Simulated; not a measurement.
The numbers below are computed, except where a source is named.
All-electron atom: Mc in [Rn] 5f14 6d10 7s1 7p3 6f1 (a chosen configuration; the ground configuration is not known).

Level of theory: Dirac Kohn-Sham, PBE, spin-unpolarised, spherical densities, finite nucleus; open shells fill j = l - 1/2 first; Fermi nuclear charge, rms radius 6.1 fm (estimated from 0.836 A^(1/3) + 0.57 fm) (a radial shooting solver on a logarithmic mesh with Libxc functionals).

Energy parts (eV):
| part | energy |
|---|---|
| total | -1387215.89 |
| kinetic | 2045151.56 |
| electron-nucleus | -3900587.99 |
| Hartree | 488435.24 |
| exchange-correlation | -20214.70 |

Orbitals (lengths in bohr, moments of r in powers of bohr; r(90%) holds 90 % of the orbital's charge):
1s1/2: occ. 2; eigenvalue (eV) -205899.2; <1/r> 199.5; r(90%) 0.0179
2s1/2: occ. 2; eigenvalue (eV) -42405.47; <1/r> 54.06; r(90%) 0.0620
2p1/2: occ. 2; eigenvalue (eV) -41463.37; <1/r> 55.28; r(90%) 0.0519
2p3/2: occ. 4; eigenvalue (eV) -28814.95; <1/r> 29.69; r(90%) 0.0706
3s1/2: occ. 2; eigenvalue (eV) -11441.79; <1/r> 18.75; r(90%) 0.152
3p1/2: occ. 2; eigenvalue (eV) -10950.67; <1/r> 18.94; r(90%) 0.144
3p3/2: occ. 4; eigenvalue (eV) -7878.240; <1/r> 12.14; r(90%) 0.178
3d3/2: occ. 4; eigenvalue (eV) -7080.292; <1/r> 12.04; r(90%) 0.157
3d5/2: occ. 6; eigenvalue (eV) -6574.453; <1/r> 11.10; r(90%) 0.166
4s1/2: occ. 2; eigenvalue (eV) -3320.151; <1/r> 7.931; r(90%) 0.314
4p1/2: occ. 2; eigenvalue (eV) -3072.605; <1/r> 7.899; r(90%) 0.310
4p3/2: occ. 4; eigenvalue (eV) -2189.483; <1/r> 5.597; r(90%) 0.372
4d3/2: occ. 4; eigenvalue (eV) -1798.928; <1/r> 5.429; r(90%) 0.368
4d5/2: occ. 6; eigenvalue (eV) -1660.767; <1/r> 5.090; r(90%) 0.384
4f5/2: occ. 6; eigenvalue (eV) -1149.350; <1/r> 4.881; r(90%) 0.365
4f7/2: occ. 8; eigenvalue (eV) -1108.343; <1/r> 4.755; r(90%) 0.372
5s1/2: occ. 2; eigenvalue (eV) -891.9882; <1/r> 3.665; r(90%) 0.605
5p1/2: occ. 2; eigenvalue (eV) -778.7009; <1/r> 3.576; r(90%) 0.617
5p3/2: occ. 4; eigenvalue (eV) -521.0439; <1/r> 2.686; r(90%) 0.739
5d3/2: occ. 4; eigenvalue (eV) -354.6119; <1/r> 2.487; r(90%) 0.789
5d5/2: occ. 6; eigenvalue (eV) -318.8594; <1/r> 2.347; r(90%) 0.825
6s1/2: occ. 2; eigenvalue (eV) -180.5717; <1/r> 1.653; r(90%) 1.21
6p1/2: occ. 2; eigenvalue (eV) -137.9238; <1/r> 1.547; r(90%) 1.29
5f5/2: occ. 6; eigenvalue (eV) -120.8022; <1/r> 1.997; r(90%) 0.972
5f7/2: occ. 8; eigenvalue (eV) -112.8659; <1/r> 1.945; r(90%) 0.995
6p3/2: occ. 4; eigenvalue (eV) -80.4818; <1/r> 1.165; r(90%) 1.61
6d3/2: occ. 4; eigenvalue (eV) -30.4944; <1/r> 0.9226; r(90%) 2.08
6d5/2: occ. 6; eigenvalue (eV) -25.5109; <1/r> 0.8572; r(90%) 2.23
7s1/2: occ. 1; eigenvalue (eV) -23.8904; <1/r> 0.6411; r(90%) 2.92
7p1/2: occ. 2; eigenvalue (eV) -13.9422; <1/r> 0.5376; r(90%) 3.50
7p3/2: occ. 1; eigenvalue (eV) -7.7713; <1/r> 0.3881; r(90%) 4.74
6f5/2: occ. 1; eigenvalue (eV) -0.4291; <1/r> 0.06577; r(90%) 23.6
6f7/2: occ. 0; eigenvalue (eV) -0.4290; <1/r> 0.06574; r(90%) 23.6

The highest occupied level is 6f5/2 at -0.429 eV. Summed over all electrons, <r^2> = 392.5 bohr^2, which gives a Langevin (diamagnetic) susceptibility term of -311 x 10^-6 cm^3/mol. The density falls to 0.001 e/bohr^3 at r = 4.42 bohr.

Time and hardware: the calculation behind this took 0.24 s on one thread (processor not recorded).
